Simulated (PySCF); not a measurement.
Intended: C₄H₉NO, triplet, at a GFN2-xTB geometry (a higher spin typed on purpose: for a closed-shell molecule this is an excited state), PySCF with CASSCF(2,3)/STO-3G.

PySCF was given this input:
```python
from pyscf import gto, scf, mcscf
import numpy

mol = gto.Mole()
mol.atom = '''
    C    -1.63956171   -0.45688255   -0.65924513
    N    -0.64631051    0.23077952    0.10766067
    C    -0.93836311    0.36677543    1.50170978
    C     0.71019633   -0.24687883   -0.25594417
    C     1.83625295    0.44447334    0.49839947
    O     0.88656499   -0.42344478   -1.53429888
    H    -2.60739917    0.02550609   -0.52169175
    H    -1.31840130   -0.41350784   -1.70364216
    H    -1.73261303   -1.51900310   -0.39167439
    H    -0.26586901    1.09201727    1.95463555
    H    -0.84808655   -0.58619856    2.04410429
    H    -1.96571642    0.71636569    1.61292060
    H     2.76902143    0.17781712    0.01037929
    H     1.72486664    1.53340252    0.47500155
    H     1.86470430    0.10077791    1.53121358
'''
mol.basis = 'sto-3g'
mol.spin = 2
mol.verbose = 4
mol.build()

mf = scf.ROHF(mol)
mf.kernel()
mc = mcscf.CASSCF(mf, 2, 3)
mc.fix_spin_(ss=2.0)
mc.kernel()
occ = numpy.linalg.eigvalsh(mc.fcisolver.make_rdm1(mc.ci, mc.ncas, mc.nelecas))[::-1]
ss = mc.fcisolver.spin_square(mc.ci, mc.ncas, mc.nelecas)[0]
print('natural occupations', occ.round(4), ' <S^2>', round(ss, 4))
```

The log (banner, timings and long lists left out):

```
num. doubly occ = 23  num. singly occ = 2
Set gradient conv threshold to 3.16228e-05
init E= -283.323151844934
  HOMO = 0.0642105973898468  LUMO = 0.425864843137927  gap/eV = 9.84111
cycle= 1 E= -282.007180754211  delta_E= 1.32  |g|= 0.652  |ddm|= 3.37
  HOMO = 0.238405155966112  LUMO = 0.450746911870153  gap/eV = 5.77811
cycle= 2 E= -281.938667412121  delta_E= 0.0685  |g|= 0.98  |ddm|= 1.89
  HOMO = 0.105952560445202  LUMO = 0.57759082420816  gap/eV = 12.83393
cycle= 3 E= -282.309561571634  delta_E= -0.371  |g|= 0.222  |ddm|= 1.02
  HOMO = 0.0778513941363405  LUMO = 0.587529437603677  gap/eV = 13.86905
cycle= 4 E= -282.351905457374  delta_E= -0.0423  |g|= 0.161  |ddm|= 0.476
  HOMO = 0.06834522970525  LUMO = 0.589430093948919  gap/eV = 14.17944
cycle= 5 E= -282.367045324643  delta_E= -0.0151  |g|= 0.0496  |ddm|= 0.23
  HOMO = 0.0543463533108444  LUMO = 0.590566699090766  gap/eV = 14.59130
cycle= 6 E= -282.369321218898  delta_E= -0.00228  |g|= 0.0179  |ddm|= 0.154
  HOMO = 0.0483442203930892  LUMO = 0.590100737606214  gap/eV = 14.74195
cycle= 7 E= -282.369770789294  delta_E= -0.00045  |g|= 0.0063  |ddm|= 0.0592
  HOMO = 0.0492759377433067  LUMO = 0.59027377694322  gap/eV = 14.72130
cycle= 8 E= -282.369871604912  delta_E= -0.000101  |g|= 0.00338  |ddm|= 0.0227
  HOMO = 0.0494998726255972  LUMO = 0.590250792558311  gap/eV = 14.71458
cycle= 9 E= -282.369926002671  delta_E= -5.44e-05  |g|= 0.0026  |ddm|= 0.0142
  HOMO = 0.0497059886802305  LUMO = 0.590197484430382  gap/eV = 14.70752
cycle= 10 E= -282.369982570412  delta_E= -5.66e-05  |g|= 0.00225  |ddm|= 0.0181
  HOMO = 0.049124823654866  LUMO = 0.59015081238503  gap/eV = 14.72207
cycle= 11 E= -282.370056478378  delta_E= -7.39e-05  |g|= 0.0015  |ddm|= 0.0319
  HOMO = 0.0487672086860449  LUMO = 0.590206198989436  gap/eV = 14.73331
cycle= 12 E= -282.370097775475  delta_E= -4.13e-05  |g|= 0.000549  |ddm|= 0.0373
  HOMO = 0.0487495763312182  LUMO = 0.590225172630179  gap/eV = 14.73430
cycle= 13 E= -282.370100750584  delta_E= -2.98e-06  |g|= 0.000184  |ddm|= 0.0095
  HOMO = 0.0487556602674381  LUMO = 0.590234317769317  gap/eV = 14.73438
cycle= 14 E= -282.370101000326  delta_E= -2.5e-07  |g|= 6.76e-05  |ddm|= 0.00324
  HOMO = 0.0487609388330644  LUMO = 0.590239044531923  gap/eV = 14.73437
cycle= 15 E= -282.370101007058  delta_E= -6.73e-09  |g|= 1.95e-05  |ddm|= 0.000397
  HOMO = 0.0487601783337027  LUMO = 0.590238774987008  gap/eV = 14.73438
cycle= 16 E= -282.370101007816  delta_E= -7.59e-10  |g|= 9.87e-06  |ddm|= 0.000139
  HOMO = 0.0487594157845481  LUMO = 0.590238483694227  gap/eV = 14.73440
Extra cycle  E= -282.370101007944  delta_E= -1.28e-10  |g|= 6.28e-06  |ddm|= 3.95e-05
converged SCF energy = -282.370101007944
Traceback (most recent call last):
  File "input.py", line 31, in <module>
  File "site-packages/pyscf/mcscf/mc1step.py", line 870, in kernel
  File "site-packages/pyscf/mcscf/casci.py", line 875, in check_sanity
  File "site-packages/pyscf/mcscf/casci.py", line 825, in ncore
AssertionError
```

Why isn't this the intended calculation, and what should change?

The numbers of orbitals and electrons are swapped; PySCF takes orbitals first. The run stops with an error: `AssertionError`. Mend: CASSCF(mf, 3, 2).
```diff
 mf.kernel()
-mc = mcscf.CASSCF(mf, 2, 3)
+mc = mcscf.CASSCF(mf, 3, 2)
 mc.fix_spin_(ss=2.0)
```
The mended run converges to -282.37010 Eh.
